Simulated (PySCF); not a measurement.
**Si2GeH8NF**

The system: Si2GeH8NF, a small molecule; neutral, singlet. The structure, one conformer, was relaxed in the gas phase by PBE0-D3(BJ)/def2-SVP. No frequency run checks that it is a minimum.

SMILES: [F][GeH2][N]([SiH3])[SiH3]

Coordinates in Å:
```
Ge1     1.734    0.141    0.380
N2     -0.020    0.025   -0.130
Si3    -1.096    1.402    0.078
Si4    -0.695   -1.535   -0.585
F5      1.846   -0.311    2.063
H6      2.196    1.599    0.302
H7      2.568   -0.892   -0.383
H8     -1.988    1.512   -1.116
H9     -0.265    2.634    0.211
H10    -1.960    1.263    1.290
H11     0.436   -2.481   -0.818
H12    -1.503   -1.388   -1.834
H13    -1.587   -2.088    0.480
```

Shieldings: GIAO PBE0/pcSseg-1. Shifts are against computed references at the same level: H TMS (σ 31.27 ppm), Si TMS (σ 352.0 ppm). Core levels by delta-SCF with SCAN, pcX-2 on the ionised atom and pcseg-1 elsewhere, spin-free X2C (2p3/2 is the spin-free 2p value less a third of a first-order spin-orbit splitting); from the vacuum level, for chosen atoms.

Q: Give the NMR and core-level values of the distinct atoms.

A: 
```json
{"atoms": "Ge1", "bonded to": "1 F + 1 N + 2 H", "σ (ppm)": "1291.6", "δ (ppm)": "-", "core level (eV)": "-"}
{"atoms": "N2", "bonded to": "1 Ge + 2 Si", "σ (ppm)": "237.5", "δ (ppm)": "-", "core level (eV)": "1s 404.09"}
{"atoms": "Si3", "bonded to": "1 N + 3 H", "σ (ppm)": "391.9", "δ (ppm)": "-39.9", "core level (eV)": "2p3/2 107.26"}
{"atoms": "Si4", "bonded to": "1 N + 3 H", "σ (ppm)": "392.0", "δ (ppm)": "-40.0", "core level (eV)": "2p3/2 107.26"}
{"atoms": "F5", "bonded to": "1 Ge", "σ (ppm)": "353.6", "δ (ppm)": "-", "core level (eV)": "1s 691.03"}
{"atoms": "H6", "bonded to": "1 Ge", "σ (ppm)": "25.74", "δ (ppm)": "5.53", "core level (eV)": "-"}
{"atoms": "H7", "bonded to": "1 Ge", "σ (ppm)": "25.73", "δ (ppm)": "5.54", "core level (eV)": "-"}
{"atoms": "H8 H9 H10", "bonded to": "1 Si", "σ (ppm)": "26.40", "δ (ppm)": "4.86", "core level (eV)": "-"}
{"atoms": "H11 H12 H13", "bonded to": "1 Si", "σ (ppm)": "26.41", "δ (ppm)": "4.86", "core level (eV)": "-"}
```

Values are those of this one static structure, with the three H of a rotating XH3 group averaged; atoms that internal rotation interchanges would show their mean in an NMR spectrum.

Q: By CAM-B3LYP/def2-SVPD (TDDFT singlets, Tamm-Dancoff triplets, ionisation by delta-SCF), where does absorption start, and what does vertical ionisation take?

A: The lowest singlet lies at 6.50 eV (f 0.006), the strongest of the first 6 at 7.63 eV (f 0.039), the lowest triplet at 6.08 eV; vertical ionisation takes 9.87 eV.

Shieldings and excitations lack spin-orbit coupling, which matters at and next to atoms heavier than Zn.

The 3 runs behind this took 84 s in all, one thread each of Intel Xeon 6975P-C on a shared host, launched as `OMP_NUM_THREADS=1 python cluster_run.py task.json out`.
